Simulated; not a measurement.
Start from `BCC(C)=S` and change one atom or group to get `CC(=S)CCl`.

PBE0-D4/def2-TZVP geometries, multiplicity 1. Each molecule was computed in one conformer, which needn't be the lowest.

| property | `BCC(C)=S` |
| --- | --- |
| HOMO energy (PBE0/def2-TZVPP) / eV | -6.25 |
| HOMO–LUMO gap (ωB97M-V/def2-TZVPP) / eV | 8.69 |
| HOMO energy (PBE/def2-TZVPP) / eV | -5.05 |
| LUMO energy (B3LYP/def2-TZVPP) / eV | -2.01 |
| HOMO–LUMO gap (PBE0/def2-TZVPP) / eV | 4.44 |
| size of the dipole moment (PBE/def2-TZVPP) / D | 2.79 |

Problem. What does the change do to each property? (An estimate is asked.)

Solution. The program gave:
```tsv
property	`CC(=S)CCl`	shift
HOMO energy (PBE0/def2-TZVPP) / eV	-6.69	-0.44
HOMO–LUMO gap (ωB97M-V/def2-TZVPP) / eV	8.68	-0.01
HOMO energy (PBE/def2-TZVPP) / eV	-5.46	-0.41
LUMO energy (B3LYP/def2-TZVPP) / eV	-2.56	-0.55
HOMO–LUMO gap (PBE0/def2-TZVPP) / eV	4.31	-0.13
size of the dipole moment (PBE/def2-TZVPP) / D	1.49	-1.30
```

With PBE0 the HOMO falls by 0.44 eV and the LUMO falls by 0.57 eV, so the gap narrows by about 0.13 eV. PBE moves the HOMO by -0.41 eV and ωB97M-V by -0.42 eV. Dipoles are sizes alone; their direction can turn.

B3LYP here is the variant with VWN-RPA as its local correlation; programs differ in this.

Positive LUMOs are unbound, so they and the gaps depend on the basis.

Wall-clock times of runs on species here (10 to 12 atoms): PBE0-D4/def2-TZVPP single point (2 runs), 3.5 to 3.9 s each; B97M-V/def2-TZVPP single point, 12 s; wB97M-V/def2-TZVPP single point (2 runs), 14 to 16 s each; PBE0-D4/def2-TZVP relaxation (2 runs), 52 to 53 s each; PBE0-D4/def2-TZVP vibrational analysis, 2.6 min. They ran on 4 threads of Arm Neoverse V1. The hosts were shared with other jobs. The program was a development build.
